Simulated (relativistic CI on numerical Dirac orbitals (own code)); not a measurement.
## Sensitivity of the levels of Rg XCVI to α and to the nuclear radius

Method of calculation: Dirac-Coulomb-Breit CI, separate exchange-only KLI orbitals for each configuration, derivatives by finite differences, unscaled Slater integrals, QED left out (own radial code, finite nucleus).

CI space (outside the closed core [Ne]): 3s2 3p4, 3s2 3p3 3d, 3s 3p5, 3s2 3p2 3d2, 3p6, 3s 3p4 3d, 3p4 3d2, 3s 3p3 3d2. Levels of other configurations are missing.

With x = (α/α₀)² − 1 an excitation energy changes as ω = ω₀ + qx; K = 2q/ω₀ is the relative enhancement. Terms are leading LS components, so labels can repeat. The field-shift factor is F = δν/δ⟨r²⟩ for the transition from the lowest level.

Lowest level 3s2 3p4 3P_2.

```tsv
Level	ω₀ (cm⁻¹)	q (cm⁻¹)	F (GHz/fm²)
3s2 3p4 1S_0	276550	34490	53.4
3s2 3p3 3d 3D°_2	3277404	405800	818
3s2 3p3 3d 3F°_3	3396135	394400	841
3s2 3p3 3d 3D°_1	3407151	422400	780
3s2 3p3 3d 3P°_0	3412338	444500	810
3s2 3p2 3d2 3F_2	6683858	844000	1580
3s2 3p2 3d2 3P_0	7056079	905100	1610
3s2 3p3 3d 3F°_4	7474380	4.777e+06	1930
3s2 3p3 3d 3D°_2	7612092	4.822e+06	1800
3s2 3p3 3d 3D°_3	7842499	4.826e+06	1870
3s2 3p3 3d 3D°_1	8011248	4.855e+06	1900
3s2 3p2 3d2 3F_3	10970204	5.243e+06	2630
3s2 3p2 3d2 3P_2	11119432	5.247e+06	2640
3s2 3p2 3d2 1G_4	11160138	5.21e+06	2660
3s2 3p2 3d2 3P_1	11211528	5.286e+06	2640
3s2 3p2 3d2 3F_4	15367635	9.639e+06	3690
3s2 3p2 3d2 3P_2	15513814	9.669e+06	3690
3s2 3p2 3d2 3P_0	15868329	9.7e+06	3700
3s2 3p4 3P_1	22666911	3.981e+07	-70000
3s2 3p4 1D_2	22771151	3.976e+07	-70000
3s 3p5 3P°_2	25620530	4.019e+07	-252000
3s2 3p3 3d 5D°_1	25701768	4.015e+07	-110000
3s2 3p3 3d 3F°_2	25788256	4.014e+07	-91800
```

At this charge energies of transitions that change n are usually good to better than 1 %, and those within a shell (Δn = 0) to a few per cent.

(1) Which transition from the lowest level has the largest |K|?

## Answers

(1) 3s2 3p4 3P_1 at 22666911 cm⁻¹, K = 3.51.
